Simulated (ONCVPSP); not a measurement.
## Logarithmic derivatives: radium, ONCV

```
Element                 : Ra
Generator               : ONCVPSP 4.0.1
Type                    : optimised norm-conserving Vanderbilt (ONCV)
Functional              : PBE
Relativity              : scalar-relativistic
Frozen core             : [Xe] 4f14 5d10
Valence charge          : 10
Reference configuration : 6s2 6p6 7s1.75 (charge +0.25)
Partial waves           : 6s+7s: rc 3.25 bohr, ncon 5, nbas 8, qcut 4.4 1/bohr, 3 projectors, debl 3.5 Ha; 6p: rc 2.40 bohr, ncon 5, nbas 8, qcut 4 1/bohr, 2 projectors, debl 2.1 Ha; d scattering state at 0.46 Ha: rc 3.50 bohr, ncon 5, nbas 9, qcut 2.6 1/bohr, 3 projectors, debl 1.5 Ha
Local potential         : polynomial inside 1.80 bohr (lpopt 1, dvloc0 6 Ha)
Core correction         : none
```

In the d channel the program set the typed energies aside and used 0.050, 1.550, 3.050 Ha.

The phase is arctan(r·R′/R) of the radial function R(r), unwrapped; energies in Ha, scanned from -3 to 5 Ha. A pole is an energy at which the radial function vanishes at the test radius. The pseudo phase is shifted by a multiple of π to meet the all-electron one at the reference energy, and phase errors are pseudo minus all-electron; the curves can meet again beyond the range given. Levels narrower than the energy grid can be missing from the lists of poles. Where the grid stepped over a known ghost or core level, its pole and its step of π were put in at the level’s energy.

Question: For each channel, where are the poles, and over which energies does the pseudopotential scatter like the atom?

Answer:

```csv
channel,radius (bohr),reference energy (Ha),"poles, all-electron","poles, pseudo",unbroken range about the reference energy with phases within 0.05 rad,phase error 1 Ha above the reference energy (rad)
s,3.31,-0.16,"-1.30, 1.10, 4.52","-1.30, 1.10, 4.51",the whole range,+0.000
p,2.44,-0.66,0.09,"0.09, 4.90",the whole range,-0.000
d,3.55,0.05,"-2.59, 0.30, 2.44","0.30, 2.44",above -2.6,-0.000
```

Phases in the p channel:

| E (Ha) | all-electron | pseudo |
| --- | --- | --- |
| -2.98 | 1.317 | 1.317 |
| -2.54 | 1.272 | 1.272 |
| -2.10 | 1.195 | 1.195 |
| -1.66 | 1.026 | 1.025 |
| -1.22 | 0.405 | 0.404 |
| -0.78 | -1.007 | -1.007 |
| -0.34 | -1.423 | -1.423 |
| 0.10 | -1.573 | -1.573 |
| 0.54 | -1.671 | -1.671 |
| 0.98 | -1.774 | -1.774 |
| 1.42 | -1.944 | -1.944 |
| 1.86 | -2.437 | -2.438 |
| 2.30 | -3.789 | -3.798 |
| 2.74 | -4.333 | -4.340 |
| 3.18 | -4.501 | -4.507 |
| 3.62 | -4.582 | -4.589 |
| 4.06 | -4.632 | -4.641 |
| 4.50 | -4.668 | -4.681 |
| 4.94 | -4.697 | -4.716 |

The ONCVPSP run behind this needed 6.4 s of wall time on one thread (processor not recorded).
